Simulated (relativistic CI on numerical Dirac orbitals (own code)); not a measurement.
## Inner-shell lines of Fm⁷⁹⁺

Method of calculation: Dirac-Coulomb-Breit CI, orbitals from a KLI potential per configuration, a model potential for QED, valence Slater integrals scaled by 0.9 (own radial code, finite nucleus).

Configuration list (outside the closed core 1s2 2s2 3s2 3p6): 2p⁶3d³, 2p⁵3d⁴, 2p⁵3d³4s. Levels of other configurations are missing.

The table holds the strongest lines. The upper levels have an inner-shell vacancy. Auger decay, open to those above the ionisation limit, is not computed, and radiative decays to configurations outside the model are missing too. Absolute energies can be off by a few tenths of a per cent, and at this charge the scaling can make term splittings too narrow, so close lines can change order. LS names give the leading component, which can be well under half, for lower levels too. Brackets number the levels in order of energy.

| E (eV) | Upper | Lower | A (s⁻¹) | gA (s⁻¹) |
| --- | --- | --- | --- | --- |
| 16961.2 | 2p⁵3d⁴ ²F°5/2 [34] | 2p⁶3d³ ²D3/2 [1] | 8.01e+15 | 4.81e+16 |
| 16961.2 | 2p⁵3d⁴ ⁴F°9/2 [131] | 2p⁶3d³ ²G9/2 [17] | 5.27e+15 | 5.27e+16 |
| 16961.2 | 2p⁵3d⁴ ²F°5/2 [125] | 2p⁶3d³ ²D3/2 [16] | 5.10e+15 | 3.06e+16 |
| 16963.0 | 2p⁵3d⁴ ²G°9/2 [116] | 2p⁶3d³ ²F7/2 [14] | 2.73e+15 | 2.73e+16 |
| 16963.6 | 2p⁵3d⁴ ²D°3/2 [127] | 2p⁶3d³ ²D3/2 [16] | 6.53e+15 | 2.61e+16 |
| 16965.3 | 2p⁵3d⁴ ²D°3/2 [35] | 2p⁶3d³ ²D3/2 [1] | 8.58e+15 | 3.43e+16 |
| 16966.5 | 2p⁵3d⁴ ²F°7/2 [118] | 2p⁶3d³ ²F7/2 [14] | 3.21e+15 | 2.57e+16 |
| 16968.2 | 2p⁵3d⁴ ²H°11/2 [110] | 2p⁶3d³ ²H11/2 [11] | 6.97e+15 | 8.37e+16 |
| 16968.7 | 2p⁵3d⁴ ²D°5/2 [134] | 2p⁶3d³ ²D5/2 [19] | 5.29e+15 | 3.18e+16 |
| 16968.8 | 2p⁵3d⁴ ²G°7/2 [73] | 2p⁶3d³ ²G7/2 [5] | 7.48e+15 | 5.99e+16 |
| 16969.6 | 2p⁵3d⁴ ²G°7/2 [71] | 2p⁶3d³ ²H9/2 [4] | 5.85e+15 | 4.68e+16 |
| 16970.2 | 2p⁵3d⁴ ²D°5/2 [82] | 2p⁶3d³ ²D5/2 [7] | 9.22e+15 | 5.53e+16 |
| 16971.0 | 2p⁵3d⁴ ²F°5/2 [76] | 2p⁶3d³ ²G7/2 [5] | 7.32e+15 | 4.39e+16 |
| 16971.8 | 2p⁵3d⁴ ²G°9/2 [108] | 2p⁶3d³ ⁴F9/2 [9] | 6.80e+15 | 6.80e+16 |
| 16973.2 | 2p⁵3d⁴ ²H°9/2 [75] | 2p⁶3d³ ²H9/2 [4] | 7.55e+15 | 7.55e+16 |
| 16975.3 | 2p⁵3d⁴ ⁴D°5/2 [106] | 2p⁶3d³ ⁴F7/2 [8] | 5.81e+15 | 3.48e+16 |
| 16977.7 | 2p⁵3d⁴ ⁴P°5/2 [117] | 2p⁶3d³ ⁴P5/2 [13] | 5.58e+15 | 3.35e+16 |
| 16977.8 | 2p⁵3d⁴ ⁴G°5/2 [68] | 2p⁶3d³ ⁴F5/2 [2] | 5.10e+15 | 3.06e+16 |
| 16979.4 | 2p⁵3d⁴ ²P°3/2 [136] | 2p⁶3d³ ²D5/2 [19] | 6.86e+15 | 2.74e+16 |
| 16981.5 | 2p⁵3d⁴ ²G°7/2 [112] | 2p⁶3d³ ⁴F9/2 [9] | 3.22e+15 | 2.58e+16 |
| 16984.5 | 2p⁵3d⁴ ²D°5/2 [124] | 2p⁶3d³ ²F7/2 [14] | 6.53e+15 | 3.92e+16 |
| 16986.0 | 2p⁵3d⁴ ²G°9/2 [120] | 2p⁶3d³ ²H11/2 [11] | 8.15e+15 | 8.15e+16 |
| 16992.7 | 2p⁵3d⁴ ²F°7/2 [133] | 2p⁶3d³ ²G9/2 [17] | 8.86e+15 | 7.09e+16 |
| 22463.6 | 2p⁵3d⁴ ²D°5/2 [284] | 2p⁶3d³ ²D5/2 [7] | 4.71e+15 | 2.82e+16 |
| 22471.3 | 2p⁵3d⁴ ²H°9/2 [279] | 2p⁶3d³ ²H9/2 [4] | 3.57e+15 | 3.57e+16 |
| 22488.9 | 2p⁵3d⁴ ²H°11/2 [299] | 2p⁶3d³ ²H11/2 [11] | 6.25e+15 | 7.50e+16 |
| 22495.9 | 2p⁵3d⁴ ²F°7/2 [283] | 2p⁶3d³ ²H9/2 [4] | 6.48e+15 | 5.18e+16 |
| 22497.0 | 2p⁵3d⁴ ²G°7/2 [297] | 2p⁶3d³ ⁴F9/2 [9] | 5.03e+15 | 4.03e+16 |
| 22498.9 | 2p⁵3d⁴ ⁴F°9/2 [320] | 2p⁶3d³ ²G9/2 [17] | 4.93e+15 | 4.93e+16 |
| 22499.7 | 2p⁵3d⁴ ²H°11/2 [299] | 2p⁶3d³ ⁴F9/2 [9] | 2.46e+15 | 2.95e+16 |
| 22501.7 | 2p⁵3d⁴ ²H°11/2 [321] | 2p⁶3d³ ²G9/2 [17] | 5.72e+15 | 6.86e+16 |
| 22505.2 | 2p⁵3d⁴ ²F°7/2 [331] | 2p⁶3d³ ²D5/2 [19] | 5.30e+15 | 4.24e+16 |
| 22505.4 | 2p⁵3d⁴ ²F°7/2 [322] | 2p⁶3d³ ²G9/2 [17] | 3.55e+15 | 2.84e+16 |
| 22506.8 | 2p⁵3d⁴ ²D°5/2 [332] | 2p⁶3d³ ²D5/2 [19] | 4.96e+15 | 2.98e+16 |
| 22514.7 | 2p⁵3d⁴ ²G°9/2 [305] | 2p⁶3d³ ²H11/2 [11] | 3.58e+15 | 3.58e+16 |

Time and hardware: the calculation behind this took 0.54 s of wall time on one thread (processor not recorded).
